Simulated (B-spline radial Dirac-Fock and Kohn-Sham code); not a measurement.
**The L2-M23M23 Auger spectrum of Es⁵⁰⁺**

System: einsteinium as Es⁵⁰⁺, [Kr] 4d10 4f3.

Calculated with a radial atomic solver, using multi-electron Dirac-Fock with separately optimised hole states, Breit and Lamb-shift corrections added in first order. The two-hole levels come from diagonalising the Coulomb interaction among the jj configurations; intensities are independent-particle Coulomb rates. Kinetic energies are from the vacuum level. Correlation energy is missing from these numbers. Open outer shells are spectators and are not coupled to the holes.

| kinetic energy (eV) | J | leading jj holes (weight) | leading LS term (weight) | intensity (%) |
| --- | --- | --- | --- | --- |
| 10227.6 | 0 | M2M2 (1.00) | ³P0 (0.66) | 29.9 |
| 11563.2 | 2 | M2M3 (1.00) | ¹D2 (0.67) | 47.2 |
| 11576.6 | 1 | M2M3 (1.00) | ³P1 (1.00) | 21.9 |
| 12869.8 | 0 | M3M3 (1.00) | ¹S0 (0.66) | 0.5 |
| 12897.0 | 2 | M3M3 (1.00) | ³P2 (0.67) | 0.4 |

The strongest line, by its leading LS label ¹D2, lies at 11563.2 eV. The mean weight of the leading component is 1.00 in jj and 0.73 in LS coupling, so jj labels describe these levels better.
